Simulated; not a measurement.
A set of 12 reactions (redistribution), with CCSD(T)/CBS values in kJ/mol:

```csv
reaction,ΔE
`[SiH3][SnH2][SH]` + `CC[SeH]` → `[SH][SnH2][SeH]` + `CC[SiH3]`,-86.7
`CCB(F)Br` + `S[Si]Cl` → `CCB(S)Br` + `F[Si]Cl`,-7.0
`B[SiH2]B` + `[SiH3]C1=CCO1` → `BC1=CCO1` + `B[SiH2][SiH3]`,-58.4
`[BH2][SbH][CH3]` + `CSBCl` → `C[S][SbH][CH3]` + `BBCl`,57.7
`O[SiH](I)[SiH2]F` + `Cl[SiH](Cl)Cl` → `O[SiH](Cl)[SiH2]F` + `Cl[SiH](Cl)I`,6.2
`C[O][Ga]([OH])[O]C` + `[Cl][Sn][Br]` → `C[O][Ga]([OH])[Br]` + `C[O][Sn][Cl]`,-8.8
`C[SiH](O)[SiH](O)O` + `C1O[SiH2]S1` → `C[SiH](O)[SiH2]O` + `O[SiH]1OCS1`,-22.0
`CB(N)Br` + `N[SiH](O)F` → `NB(N)Br` + `C[SiH](O)F`,-12.3
`CSCB(N)F` + `[Br][SnH3]` → `NB(F)Br` + `CS[CH2][SnH3]`,58.3
`N[Si](F)([SiH3])S` + `F[CH2][ZnH]` → `F[SiH]([SiH3])S` + `[NH2][Zn][CH2]F`,45.1
`[SiH3]C[SiH2][TeH]` + `C#[C][Al]([CH3])[CH3]` → `C#C[SiH2]C[SiH3]` + `[CH3][Al]([CH3])[TeH]`,-37.8
`CS[SiH2]I` + `C[BH][AlH2]` → `CB[SiH2]SC` + `[AlH2][I]`,-86.6
```

Isolated molecules relaxed with PBE0-D4/def2-TZVP; ΔE leaves out vibrations. CCSD(T)/CBS adds triple-zeta CCSD(T) − MP2 to the extrapolated MP2 energy (def2 sets, frozen cores). This one scheme is used for every species. Functionals use def2-TZVPP. def2 core potentials past Kr. For Br, Ga, I, Sb, Se, Sn, Te outer-core shells are correlated without core-valence functions, which leaves a few kJ/mol of doubt a bond. Scalar relativity is left out up to krypton. One conformer a species, not always the lowest.

Problem. Give the mean, mean absolute and largest difference (level minus CCSD(T)/CBS, kJ/mol) for: r2SCAN-D4, PBE0-D4, ωB97X-V, ωB97M-V, r2SCAN, PBE0, HF/def2-TZVPP, MP2/def2-TZVPP, SCS-MP2/def2-TZVPP, CCSD/def2-TZVPP, CCSD(T)/def2-TZVPP, HF/def2-QZVPP, HF/CBS(def2), MP2/CBS(def2). (An estimate is asked.)

Solution. Computed: 
| level | mean | mean absolute | largest |
| --- | --- | --- | --- |
| r2SCAN-D4 | 0.2 | 3.6 | 10.5 |
| PBE0-D4 | 1.0 | 3.9 | -9.6 |
| ωB97X-V | 0.8 | 2.3 | 6.0 |
| ωB97M-V | 0.9 | 2.4 | 10.1 |
| r2SCAN | 0.2 | 3.6 | 11.3 |
| PBE0 | 0.9 | 4.2 | 11.5 |
| HF/def2-TZVPP | 2.7 | 9.0 | 21.8 |
| MP2/def2-TZVPP | -0.9 | 3.2 | -11.4 |
| SCS-MP2/def2-TZVPP | -0.3 | 2.1 | -7.0 |
| CCSD/def2-TZVPP | 0.9 | 2.4 | 5.2 |
| CCSD(T)/def2-TZVPP | 0.5 | 2.7 | 8.3 |
| HF/def2-QZVPP | 2.4 | 8.9 | 22.6 |
| HF/CBS(def2) | 2.3 | 8.9 | 22.7 |
| MP2/CBS(def2) | -1.4 | 1.9 | -5.4 |

The largest T1 diagnostic in the set is 0.017, for `C[O][Sn][Cl]` (customary mark 0.02).

CCSD(T)/CBS is a level of theory with its own doubt, and the functionals carry their triple-zeta basis error, so these figures describe this set and don't rank the functionals.

Wall times of runs on species here (3 to 14 atoms): PBE0-D4/def2-TZVPP single point (48 runs), 0.35 to 11 s each on 2 to 4 threads, plus one NVIDIA H100 GPU for 3 of the runs; CCSD(T)/def2-QZVPP single point (6 runs), 2.8 to 29 s each on 2 to 4 threads, plus one NVIDIA H100 GPU for 4 of the runs; MP2/def2-QZVPP single point (40 runs), 3.4 to 64 s each on 2 to 4 threads, plus one NVIDIA H100 GPU for 4 of the runs; PBE0-D4/def2-TZVP vibrational analysis (37 runs), 4.3 s to 9.2 min each on 2 to 4 threads, plus one NVIDIA H100 GPU for one of the runs. They ran on various AMD EPYC, Arm Neoverse and Intel Xeon processors (where recorded). Some hosts and some GPUs were shared with other jobs. The program was a development build.
